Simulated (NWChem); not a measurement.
System: InPH6; SMILES of its parts P.[InH3]

The following NWChem deck was run.

```
start job
memory heap 200 mb stack 900 mb global 1100 mb
geometry units angstroms noautosym nocenter noautoz
  In     0.001318    -0.790698    -0.026833
  H      1.549587    -0.904367     0.758513
  H     -1.447612    -0.893637     0.930915
  H     -0.098787    -1.023766    -1.748260
  P      0.002280     2.031979    -0.163019
  H      1.034586     2.703395    -0.868990
  H      0.068471     2.793716     1.032848
  H     -1.097424     2.707647    -0.753713
end
basis spherical
  * library sto-3g
end
dft
  xc b3lyp
  iterations 150
end
property
  response 1 0.0773
end
task dft property
```

STO-3G and 3-21G are far too small for this property and stand as cheap habits. Geometry: optimised at PBE0/def2-SVP (def2 core potentials past Kr). B3LYP is NWChem's, with the RPA form of VWN correlation.

Field at 589 nm.

Question: What results follow from this input? (B3LYP/STO-3G, non-relativistic.) Quantities: isotropic polarisability (bohr³); anisotropy (bohr³).

Answer: 
- isotropic polarisability (bohr³) = 29.7
- anisotropy (bohr³) = 14.5
